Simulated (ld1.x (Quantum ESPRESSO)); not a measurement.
PBE ultrasoft dataset for Th (Z = 90), scalar-relativistic all-electron reference.

thorium (Th), ultrasoft, made with ld1.x (Quantum ESPRESSO) 7.5 (PBE, scalar-relativistic). Core [Xe] 4f14 5d10, reference 5f0 6s2 6p6 6d2 7s2 7p0. Waves: 6s (bound): rcut 1.95, rcutus 2.15 bohr; 7s (bound): rcut 1.95, rcutus 2.15 bohr; 6p (bound): rcut 2.95, rcutus 3.35 bohr; 7p (bound, empty): rcut 2.95, rcutus 3.35 bohr; 6d (bound): rcut 2.65, rcutus 2.80 bohr; 6d channel at 2.15 Ry: rcut 2.65, rcutus 2.80 bohr; 5f (bound, empty): rcut 1.80, rcutus 2.10 bohr; 5f channel at 0.2 Ry: rcut 1.80, rcutus 2.10 bohr. Local part: all-electron potential smoothed inside 2.45 bohr (lloc = -1). Core correction: Bessel-smoothed model core inside 1.80 bohr. Augmentation charge: PSQ, inside the norm-conserving radii.

All-electron outer shells of the reference configuration (PBE, scalar-relativistic, ld1.x):

```
shell  level (eV)  outermost node (bohr)  outermost maximum (bohr)
   5p     -190.57                   0.42                      0.73
   5d      -90.90                   0.44                      0.83
   6s      -45.89                   0.81                      1.42
   6p      -23.33                   0.93                      1.67
   7s       -4.41                   1.82                      3.53
   5f       -3.80                   0.46                      1.15
   6d       -3.08                   1.13                      2.43
   7p       -1.25                   2.27                      4.89
```

(1) Is the overlap operator S = 1 + Σ q|β⟩⟨β| positive definite (Bessel basis up to 400 Ry)?

## Answers

(1) No: its lowest eigenvalue is -11.240, in the d channel, so the generalised eigenproblem breaks down once the basis is large enough.

Its largest configuration-test error is -15 meV (5f0 6s2 6p6 6d2 7s0 7p0). Test run stopped at test 3 of 7 (negative rho).

The ghost test of this file was not conclusive. Its overlap operator is not positive definite in a basis up to 400 Ry (lowest eigenvalue p -0.16, d -11.24), so the file is unfit for use: the generalised eigenproblem breaks down once the basis is large enough, and its test numbers describe a broken file.

Time and hardware: the run behind this took 2 s (wall time) on one thread (processor not recorded).
